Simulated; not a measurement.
Reactions of `C[CH](C)[MgH]`.

Isolated molecules relaxed with PBE0-D4/def2-TZVP; ΔE leaves out vibrations. CCSD(T)/CBS adds triple-zeta CCSD(T) − MP2 to the extrapolated MP2 energy (def2 sets, frozen cores). This one scheme is used for every species. Double bonds are as drawn, so ΔE can hold a change between cis and trans. Functionals use def2-TZVPP. def2 core potentials past Kr. For In, Mg, Se, Sn outer-core shells are correlated without core-valence functions, which leaves a few kJ/mol of doubt a bond. Scalar relativity is left out up to krypton. One conformer a species, not always the lowest.

```csv
reaction,PBE-D4 (eV),CCSD(T)/CBS(def2) (eV)
`C[CH](C)[MgH]` + `CC(C)C(N)=O` → `C[CH](C)[Mg][CH](C)C` + `NC=O`,0.31,0.31
`C[CH](C)[MgH]` + `CC[SeH]` → `CC[Se]C` + `C[CH2][MgH]`,-0.10,-0.11
`C[CH](C)[MgH]` + `C[O][Mg][OH]` → `C[O][MgH]` + `C[CH](C)[Mg][OH]`,-0.15,-0.15
`C[CH](C)[MgH]` + `C[CH2][InH2]` → `C[CH2][MgH]` + `C[CH](C)[InH2]`,-0.04,-0.07
`C[CH](C)[MgH]` + H–F → `[F][MgH]` + `CCC`,-2.31,-2.39
`C[CH](C)[MgH]` + `[OH][Sn][OH]` → `CC(C)[O][Sn][OH]` + `[MgH2]`,0.31,0.35
`C[CH](C)[MgH]` + `CC` → `C[CH2][MgH]` + `CCC`,-0.10,-0.12
`C[CH](C)[MgH]` + `CB(O)O` → `[CH3][MgH]` + `CC(C)B(O)O`,-0.32,-0.37
`C[CH](C)[MgH]` + `C/N=C\N` → `C/N=C(\C)N` + `C[CH2][MgH]`,-0.29,-0.29
`C[CH](C)[MgH]` + `O[SiH](Cl)CCl` → `C[CH](C)[Mg][OH]` + `ClC[SiH2]Cl`,-0.16,-0.26
```

Largest T1 diagnostic: 0.018, for `[OH][Sn][OH]`.

Wall-clock times of runs on species here (2 to 21 atoms): PBE0-D4/def2-TZVPP single point (26 runs), 0.15 to 13 s each on 2 to 4 threads, plus one NVIDIA H100 GPU for 4 of the runs; PBE0-D4/def2-TZVP vibrational analysis (21 runs), 1.2 s to 10 min each on 2 to 4 threads, plus one NVIDIA H100 GPU for one of the runs. They ran on various AMD EPYC, Arm Neoverse and Intel Xeon processors (where recorded). Some hosts and some GPUs were shared, and the program was a development build.
